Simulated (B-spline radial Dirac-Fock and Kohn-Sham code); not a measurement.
Dipole and non-dipole photoemission parameters of Bh 4d5/2

System: the Bh atom, configuration [Rn] 5f14 6d5 7s2 (predicted ground configuration); threshold 1284.1 eV (orbital energy of the model). These are calculated numbers from a radial atomic solver; the model is Dirac-Hartree-Slater photoionisation with a Latter tail; cross sections with all multipoles, angular parameters from the dipole term and its interference with E2.

The run's input, task.json:

```json
{"items": [{
  "Z": 107,
  "q": 0,
  "cfg": [[1, 0, 2], [2, 0, 2], [2, 1, 6], [3, 0, 2], [3, 1, 6], [3, 2, 10], [4, 0, 2], [4, 1, 6], [4, 2, 10], [4, 3, 14], [5, 0, 2], [5, 1, 6], [5, 2, 10], [5, 3, 14], [6, 0, 2], [6, 1, 6], [6, 2, 5], [7, 0, 2]],
  "A": 270,
  "rrms": 5.9733,
  "do": "xps",
  "hv": [50.5, 66.0, 77.9, 116.0, 150, 266.0, 388.0, 589.0, 628.0, 692.0, 800, 1000, 1230.0, 1253.6, 1486.9, 2000, 2460.0, 2660.0, 2720.0, 3650.0, 4430.0, 5414.7, 6080.0, 8430.0, 8690.0, 10000.0, 10900.0, 11700.0, 13500.0, 15000]
}]}
```

Command: `python xray2_run.py task.json out`

```
hν (eV)  σ (kb)       β       γ      δ
 1486.9     288  -0.018  -0.104  0.212
   2000     206   0.739   0.260  0.083
   2460     151   1.020   0.128  0.026
   2660     133   1.094   0.068  0.017
   2720     128   1.113   0.052  0.015
   3650    73.2   1.287  -0.069  0.012
   4430    48.5   1.345  -0.040  0.022
 5414.7    30.7   1.375   0.074  0.036
   6080    23.3   1.382   0.174  0.045
   8430    10.1   1.362   0.569  0.079
   8690    9.31   1.358   0.612  0.082
  10000       ?       ?       ?      ?
  10900    4.98   1.316   0.957  0.113
  11700    4.07   1.300   1.072  0.124
  13500    2.68   1.263   1.315  0.148
  15000    1.95   1.233   1.499  0.169
```

Question: Give the values at 10000 eV.

Answer: σ = 6.34 kb, β = 1.333, γ = 0.821, δ = 0.101.
